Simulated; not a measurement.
One change: `C[Si](O)(F)[TeH]` becomes `BN[Si](C)(O)F`.

PBE0-D4/def2-TZVP geometries, multiplicity 1. Each molecule was computed in one conformer, which needn't be the lowest.

Elements past krypton have def2 core potentials.

| property | `C[Si](O)(F)[TeH]` |
| --- | --- |
| HOMO–LUMO gap (B3LYP/def2-TZVPP) / eV | 5.55 |
| HOMO energy (PBE/def2-TZVPP) / eV | -5.57 |
| HOMO–LUMO gap (PBE0/def2-TZVPP) / eV | 6.02 |
| size of the dipole moment (PBE/def2-TZVPP) / D | 0.71 |
| LUMO energy (ωB97M-V/def2-TZVPP) / eV | 1.22 |
| size of the dipole moment (ωB97M-V/def2-TZVPP) / D | 0.69 |

(1) Give the same properties after the change, and the shifts. (Best estimate.)

Results:

(1) The calculation gave: 
```tsv
property	`BN[Si](C)(O)F`	shift
HOMO–LUMO gap (B3LYP/def2-TZVPP) / eV	8.15	2.60
HOMO energy (PBE/def2-TZVPP) / eV	-7.42	-1.85
HOMO–LUMO gap (PBE0/def2-TZVPP) / eV	8.59	2.57
size of the dipole moment (PBE/def2-TZVPP) / D	1.94	1.23
LUMO energy (ωB97M-V/def2-TZVPP) / eV	1.59	0.37
size of the dipole moment (ωB97M-V/def2-TZVPP) / D	1.84	1.15
```

With PBE0 the HOMO falls by 2.22 eV and the LUMO rises by 0.34 eV, so the gap widens by about 2.56 eV. PBE moves the HOMO by -1.85 eV and ωB97M-V by -2.47 eV. Dipoles are sizes alone; their direction can turn.

B3LYP here is the variant with VWN-RPA as its local correlation; programs differ in this.

Spin–orbit coupling is left out; it splits and shifts lone-pair levels of the heavy atoms by tenths of an eV.

Positive LUMOs are unbound, so they and the gaps depend on the basis.

Wall-clock times of runs on species here (10 to 13 atoms): PBE0-D4/def2-TZVPP single point (2 runs), 1.5 to 2.5 s each on 2 to 4 threads, plus one NVIDIA H100 GPU for one of the runs; PBE0-D4/def2-TZVP relaxation (2 runs), 35 to 36 s each on 2 to 4 threads, plus one NVIDIA H100 GPU for one of the runs. They ran on AMD EPYC 7R13 or AMD EPYC 9R14. The hosts and some GPUs were shared, so the times are rough. The program was a development build.
